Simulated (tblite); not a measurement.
A geometry optimisation, step by step.

Species: CH₈BN₂OSi (doublet state).
Numbering: `[BH:1][NH:2][Si@@H:3]([NH2:4])[O:5][CH3:6]` (hydrogens: H7 on B1; H8 on N2; H9 on Si3; H10, H11 on N4; H12, H13, H14 on C6)

Computed with GFN2-xTB (tblite), gas phase: L-BFGS steps from a force-field or distance-geometry start until the largest atomic force falls under 0.01 eV/Å. 8 of its 149 geometries are shown.

Step 0: E = -518.6936 eV, largest atomic force 3.594 eV/Å
```
atom  x, y, z in Å  |  force x, y, z in eV/Å
B1      2.744   -1.151   -0.425   -0.993   2.566  -0.827
N2      1.840   -0.011   -0.928    0.207  -3.180   1.661
Si3     0.457    0.075    0.216    0.466   0.285  -0.969
N4     -0.092    1.763    0.186    0.088  -0.931   0.446
O5     -0.713   -1.048   -0.318    1.181   1.427   0.313
C6     -2.027   -0.673   -0.035    0.023   0.012   0.753
H7      3.326   -0.968    0.591   -0.288  -0.175  -0.341
H8      1.499   -0.224   -1.868    0.210   0.365   0.250
H9      0.889   -0.252    1.591   -0.264   0.016  -0.315
H10     0.135    2.293    1.046   -0.613  -0.349  -1.130
H11    -1.022    1.925   -0.215    0.716   0.194   0.641
H12    -2.431   -0.060   -0.849   -0.039  -0.087   0.154
H13    -1.990   -0.073    0.914   -0.753  -0.587  -0.733
H14    -2.617   -1.597    0.072    0.059   0.445   0.096
```

Step 21: E = -519.7895 eV, largest atomic force 0.248 eV/Å
```
atom  x, y, z in Å  |  force x, y, z in eV/Å
B1      3.061   -0.797   -0.549    0.016  -0.060  -0.190
N2      1.787   -0.320   -0.787   -0.133   0.016  -0.004
Si3     0.464    0.055    0.285   -0.187   0.002   0.067
N4     -0.005    1.714    0.171   -0.001   0.023  -0.016
O5     -0.776   -0.806   -0.335   -0.013  -0.104   0.105
C6     -2.135   -0.674   -0.030    0.033   0.009   0.024
H7      3.393   -1.106    0.521    0.110   0.024   0.221
H8      1.522   -0.152   -1.748    0.012   0.060  -0.097
H9      0.846   -0.306    1.646   -0.090  -0.042  -0.006
H10     0.292    2.409    0.831    0.099   0.017  -0.045
H11    -0.933    1.915   -0.164    0.013   0.035   0.056
H12    -2.624   -0.109   -0.831   -0.044  -0.054   0.077
H13    -2.299   -0.159    0.922    0.067   0.031  -0.088
H14    -2.592   -1.665    0.045    0.117   0.044  -0.106
```

Step 42: E = -519.8634 eV, largest atomic force 0.259 eV/Å
```
atom  x, y, z in Å  |  force x, y, z in eV/Å
B1      3.037   -0.721   -0.528    0.016  -0.056   0.120
N2      1.740   -0.307   -0.741   -0.051   0.029  -0.063
Si3     0.389    0.051    0.302    0.033   0.005   0.016
N4      0.061    1.737    0.101   -0.067   0.101   0.104
O5     -0.808   -0.812   -0.373    0.015  -0.016  -0.036
C6     -2.162   -0.745   -0.061   -0.042   0.005   0.002
H7      3.417   -0.958    0.558    0.015   0.050  -0.049
H8      1.446   -0.140   -1.696    0.081  -0.031  -0.073
H9      0.624   -0.386    1.676    0.034   0.004   0.008
H10     0.731    2.406    0.454   -0.187  -0.074  -0.081
H11    -0.886    2.070    0.237    0.256  -0.025   0.026
H12    -2.691   -0.183   -0.829   -0.052   0.065  -0.109
H13    -2.328   -0.258    0.897   -0.055   0.034   0.141
H14    -2.571   -1.754   -0.020    0.004  -0.091  -0.007
```

Step 63: E = -519.8838 eV, largest atomic force 0.052 eV/Å
```
atom  x, y, z in Å  |  force x, y, z in eV/Å
B1      3.022   -0.691   -0.475    0.011   0.003  -0.018
N2      1.722   -0.329   -0.771    0.016   0.007   0.015
Si3     0.378    0.057    0.273   -0.003  -0.010  -0.013
N4      0.076    1.755    0.116    0.028  -0.040   0.018
O5     -0.837   -0.792   -0.388   -0.015   0.012  -0.012
C6     -2.195   -0.764   -0.076   -0.008   0.008   0.011
H7      3.376   -0.801    0.636    0.015   0.027   0.000
H8      1.457   -0.260   -1.745   -0.015  -0.017   0.006
H9      0.646   -0.418    1.631   -0.009   0.025   0.009
H10     0.825    2.406    0.290    0.009  -0.050   0.000
H11    -0.782    2.128    0.487   -0.040   0.007  -0.008
H12    -2.732   -0.178   -0.827   -0.004   0.009   0.019
H13    -2.377   -0.328    0.908   -0.007   0.015   0.001
H14    -2.579   -1.786   -0.081    0.022   0.004  -0.028
```

Step 85: E = -519.9428 eV, largest atomic force 0.135 eV/Å
```
atom  x, y, z in Å  |  force x, y, z in eV/Å
B1      3.021   -0.348   -0.503    0.054  -0.022  -0.021
N2      1.677   -0.572   -0.723   -0.016   0.052  -0.039
Si3     0.332   -0.056    0.256   -0.005   0.055  -0.007
N4      0.249    1.669    0.181   -0.031   0.002  -0.026
O5     -0.916   -0.777   -0.491    0.010   0.004   0.027
C6     -2.257   -0.720   -0.120    0.008   0.032  -0.017
H7      3.384    0.184    0.478   -0.019   0.004  -0.008
H8      1.382   -1.031   -1.575   -0.004  -0.033   0.046
H9      0.464   -0.558    1.623    0.000  -0.102   0.089
H10     1.086    2.183    0.403   -0.066  -0.019  -0.032
H11    -0.562    2.150    0.539    0.039  -0.003  -0.002
H12    -2.746    0.115   -0.627   -0.012   0.034   0.035
H13    -2.368   -0.593    0.961   -0.019  -0.016  -0.061
H14    -2.747   -1.648   -0.424    0.061   0.013   0.016
```

Step 106: E = -519.9578 eV, largest atomic force 0.081 eV/Å
```
atom  x, y, z in Å  |  force x, y, z in eV/Å
B1      3.002   -0.243   -0.558    0.005   0.002   0.034
N2      1.681   -0.633   -0.651    0.007   0.006   0.008
Si3     0.319   -0.091    0.291    0.034  -0.013   0.008
N4      0.275    1.629    0.200   -0.015   0.078   0.015
O5     -0.920   -0.773   -0.504   -0.015  -0.020   0.006
C6     -2.264   -0.693   -0.156   -0.023  -0.014   0.016
H7      3.335    0.519    0.271    0.000  -0.005  -0.021
H8      1.412   -1.312   -1.349   -0.011  -0.018  -0.037
H9      0.381   -0.626    1.659    0.011  -0.007  -0.003
H10     1.141    2.126    0.326   -0.007  -0.034  -0.012
H11    -0.475    2.131    0.648   -0.011   0.021  -0.002
H12    -2.705    0.237   -0.524    0.036   0.000  -0.007
H13    -2.393   -0.732    0.928   -0.021  -0.003   0.017
H14    -2.789   -1.539   -0.604    0.010   0.008  -0.024
```

Step 127: E = -519.9628 eV, largest atomic force 0.045 eV/Å
```
atom  x, y, z in Å  |  force x, y, z in eV/Å
B1      2.995   -0.234   -0.576    0.008  -0.002  -0.001
N2      1.677   -0.639   -0.636    0.015   0.004   0.015
Si3     0.327   -0.102    0.329    0.010   0.012  -0.021
N4      0.238    1.616    0.197    0.020   0.010  -0.004
O5     -0.905   -0.845   -0.422   -0.005   0.002  -0.013
C6     -2.263   -0.691   -0.165   -0.007  -0.015  -0.016
H7      3.342    0.558    0.218   -0.017  -0.010  -0.002
H8      1.403   -1.337   -1.315   -0.005   0.007  -0.001
H9      0.443   -0.599    1.706   -0.003  -0.011   0.022
H10     1.110    2.118    0.250   -0.019  -0.010  -0.005
H11    -0.476    2.122    0.698   -0.007  -0.002  -0.003
H12    -2.605    0.298   -0.478    0.004   0.015   0.003
H13    -2.480   -0.814    0.898    0.006   0.001   0.045
H14    -2.805   -1.452   -0.726    0.000  -0.002  -0.018
```

Step 148: E = -519.9642 eV, largest atomic force 0.010 eV/Å
```
atom  x, y, z in Å  |  force x, y, z in eV/Å
B1      3.011   -0.259   -0.551   -0.006   0.001  -0.002
N2      1.686   -0.635   -0.648    0.006  -0.003   0.007
Si3     0.334   -0.101    0.313    0.000   0.000   0.005
N4      0.218    1.615    0.167    0.000  -0.001   0.000
O5     -0.902   -0.850   -0.428    0.000   0.004   0.003
C6     -2.254   -0.685   -0.145   -0.005   0.000  -0.002
H7      3.352    0.499    0.277   -0.003  -0.003  -0.001
H8      1.409   -1.302   -1.355   -0.001   0.002  -0.002
H9      0.456   -0.589    1.694   -0.002   0.003  -0.005
H10     1.073    2.140    0.246   -0.001  -0.002   0.000
H11    -0.528    2.105    0.634    0.003   0.008  -0.001
H12    -2.583    0.323   -0.408    0.001  -0.003   0.004
H13    -2.456   -0.851    0.917    0.003  -0.005  -0.007
H14    -2.817   -1.411   -0.734    0.004   0.000   0.002
```

**Question.** Summarise the path.

**Answer.** The energy falls by 29.30 kcal/mol from step 0 to step 148; nine tenths of that is first reached at step 33. It falls at every step. The largest force goes from 3.594 to 0.010 eV/Å. Among the bonds B1–N2 changes most, from 1.540 to 1.381 Å; the atoms move by 0.851 Å rms after alignment.

**Question.** Follow the three bonds and two angles with the largest change from start to end.

**Answer.** 
| step | E above end (kcal/mol) | largest force (eV/Å) | B1–N2 (Å) | Si3–O5 (Å) | N2–Si3 (Å) | B1–N2–Si3 (°) | Si3–O5–C6 (°) |
| --- | --- | --- | --- | --- | --- | --- | --- |
| 0 | 29.30 | 3.594 | 1.540 | 1.707 | 1.798 | 106.2 | 113.9 |
| 6 | 8.81 | 1.198 | 1.412 | 1.619 | 1.730 | 124.0 | 120.0 |
| 13 | 5.05 | 0.254 | 1.384 | 1.627 | 1.745 | 128.4 | 125.3 |
| 19 | 4.32 | 0.217 | 1.383 | 1.632 | 1.743 | 130.5 | 125.2 |
| 26 | 3.45 | 0.152 | 1.386 | 1.629 | 1.747 | 134.0 | 127.2 |
| 32 | 3.00 | 0.184 | 1.378 | 1.623 | 1.751 | 134.8 | 128.8 |
| 39 | 2.51 | 0.148 | 1.380 | 1.625 | 1.745 | 133.7 | 126.5 |
| 45 | 2.17 | 0.105 | 1.380 | 1.624 | 1.742 | 133.3 | 126.7 |
| 51 | 1.94 | 0.089 | 1.381 | 1.621 | 1.745 | 132.4 | 128.4 |
| 58 | 1.89 | 0.036 | 1.381 | 1.623 | 1.746 | 132.1 | 128.8 |
| 64 | 1.84 | 0.051 | 1.381 | 1.622 | 1.745 | 130.8 | 129.0 |
| 71 | 1.57 | 0.125 | 1.381 | 1.619 | 1.744 | 129.2 | 129.6 |
| 77 | 1.15 | 0.341 | 1.385 | 1.623 | 1.747 | 128.0 | 129.5 |
| 84 | 0.54 | 0.091 | 1.382 | 1.624 | 1.743 | 127.6 | 127.2 |
| 90 | 0.34 | 0.087 | 1.382 | 1.622 | 1.744 | 128.2 | 127.0 |
| 97 | 0.23 | 0.048 | 1.382 | 1.622 | 1.744 | 128.5 | 126.5 |
| 103 | 0.19 | 0.043 | 1.381 | 1.623 | 1.743 | 128.4 | 125.9 |
| 109 | 0.11 | 0.081 | 1.379 | 1.623 | 1.742 | 127.7 | 127.0 |
| 116 | 0.06 | 0.026 | 1.380 | 1.622 | 1.743 | 128.2 | 127.5 |
| 122 | 0.04 | 0.025 | 1.380 | 1.623 | 1.744 | 128.8 | 127.0 |
| 129 | 0.02 | 0.013 | 1.380 | 1.623 | 1.744 | 128.7 | 127.1 |
| 135 | 0.02 | 0.019 | 1.380 | 1.623 | 1.743 | 128.8 | 126.8 |
| 142 | 0.01 | 0.025 | 1.381 | 1.623 | 1.743 | 128.5 | 126.7 |
| 148 | 0.00 | 0.010 | 1.381 | 1.623 | 1.743 | 128.5 | 126.3 |

What follows is the cost of the whole relaxation. On one thread of an Arm Neoverse V2, on a shared host, this took 0.63 s.
